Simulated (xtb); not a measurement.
The aim was a calculation of Cl₂Hg, charge -1, doublet, geometry from GFN2-xTB (such geometries of metal compounds can be far from the true shape) (a state made from the parent by changing its charge; the spin is typed, not shown lowest) with GFN2-xTB run with xtb 6.7.1.

Here is a job for xtb.
```
$ xtb mol.xyz --gfn 2 --chrg -1 --uhf 1 --json

# file mol.xyz
4

Hg   -0.28663618    0.03504313   -0.28588197
Cl    2.45934715    0.35023145   -1.06391631
Cl   -1.11047102   -0.51514028    2.40924324
Cl   -1.11047102   -0.51514028    2.40924324
```

The log (banner, timings and long lists left out):

```
   ID    Z sym.   atoms
    1   80 Hg     1
    2   17 Cl     2-4

           -------------------------------------------------
          |                Calculation Setup                |
           -------------------------------------------------

########################################################################
[ERROR] Program stopped due to fatal error
-3- Some atoms in the start geometry are *very* close
-2- XTB REFUSES TO CONTINUE WITH THIS CALCULATION!
-1- Found *very* short distance of  0.000E+00 for Cl3-Cl4
########################################################################
```

Q: Find the mistake and give the fix.

A: The line of atom 3 was pasted twice. The program stops before any SCF cycle: `-1- Found *very* short distance of  0.000E+00 for Cl3-Cl4`. Mend: delete the second copy.
```diff
 # file mol.xyz
-4
+3
-Cl   -1.11047102   -0.51514028    2.40924324
```
The mended run converges to -10.20771 Eh.
